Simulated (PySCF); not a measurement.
## Magnetisability: Cu(NCMe)Cl, C2H3ClCuN

Geometry (Å), atoms numbered from 1 in this order:
```xyz
8

Cu   -0.0080    0.0148   -2.6142
N    -0.0092    0.0057   -0.8849
C    -0.0031   -0.0012    0.2681
C     0.0051   -0.0069    1.6921
H     0.2667    0.9848    2.0623
H     0.7376   -0.7298    2.0517
H    -0.9827   -0.2803    2.0635
Cl   -0.0064    0.0130   -4.6385
```

The calculation used GIAO BLYP/def2-SVP (def2-TZVP on Cu) magnetisability, rotational g tensor and spin-rotation constants, non-relativistic, gas phase (PySCF). Geometry: GFN2-xTB.

Task: How diamagnetic is it, and how anisotropic?

Result: Isotropic -1162 × 10⁻³⁰ J/T², or -70.0 × 10⁻⁶ cm³/mol; principal values -1332, -1078, -1078 × 10⁻³⁰ J/T², anisotropy 254 × 10⁻³⁰ J/T² (root of half the summed squared differences of the principal values). The susceptibility is in cgs units.

Task: Split it along the inertial axes a, b, c into diamagnetic and paramagnetic parts about the centre of mass, with the quadrupole moment.

Result: 
| axis | χ (10⁻⁶ cm³/mol) | diamagnetic (10⁻⁶ cm³/mol) | paramagnetic (10⁻⁶ cm³/mol) | summed x² of all electrons (Å²) | quadrupole Θ (D Å) |
| --- | --- | --- | --- | --- | --- |
| a | -80.2 | -89.5 | 9.3 | 306.5 | +13.75 |
| b | -64.9 | -1345.3 | 1280.4 | 10.6 | -6.88 |
| c | -64.9 | -1345.3 | 1280.4 | 10.6 | -6.88 |

Anisotropies 2χaa − χbb − χcc = -30.6 and 2χbb − χaa − χcc = +15.3 × 10⁻⁶ cm³/mol. Θ is traceless in Buckingham's convention.

Task: And the rotational g tensor?

Result: 
```tsv
axis	rotational constant (GHz)	g	nuclear part	electronic part
a	158.4466	+0.3051	0.9990	-0.6939
b	0.9119	+0.0004	0.5490	-0.5486
c	0.9119	+0.0004	0.5490	-0.5485
```
Prolate top; isotopes 12C, 35Cl, 63Cu, 1H, 14N; no vibrational averaging.

The PySCF run behind this (8 atoms in its input) needed 17 s of wall time on one thread of Arm Neoverse V1, with a peak memory of 0.96 GiB. The host was shared, so the time is rough.
